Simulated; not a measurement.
Si(CF3)H3 (CH₃F₃Si). Total charge 0; singlet. Geometry PBE0-D4/def2-SVP, basis def2-TZVP.

| run | HOMO (eV) | LUMO (eV) |
| --- | --- | --- |
| A | -9.59 | 0.11 |
| B | -8.02 | -0.70 |
| C | -12.35 | 2.21 |
| D | -7.94 | -0.59 |
| E | -8.37 | -0.29 |
| F | -9.18 | -0.26 |

LC-ωPBE has ω = 0.4 bohr⁻¹. HSE06 is defined as in plane-wave codes, on full-range PBE exchange. Another isomer (singlet) lies 6.44 eV lower at PBE0-D4/def2-TZVP; other spin states weren't run for this one.

Q: The runs used HSE06, LC-ωPBE, PBE, PBE0, r2SCAN, revPBE. Estimate which is which.

A: A PBE0 (25 % exact exchange); B PBE (0 % exact exchange); C LC-ωPBE (range-separated); D revPBE (0 % exact exchange); E r2SCAN (0 % exact exchange); F HSE06 (range-separated). Exact exchange lowers occupied and raises empty levels; among semilocal functionals meta-GGAs tend to open the gap a little, and such runs are hard to tell apart. The gap grows from 7.32 eV (PBE) to 14.56 eV (LC-ωPBE).

Run times: 6 timed runs behind this (inputs of 8 atoms) took 1.1 to 1.7 s of wall time each (median 1.3 s), on 2 threads of AMD EPYC 9R45. Among them: LC-wPBE/def2-TZVP single point, 1.1 s; PBE0-D4/def2-TZVP single point, 1.4 s. This isn't a like-for-like benchmark. The hosts were shared, and the program was a development build.
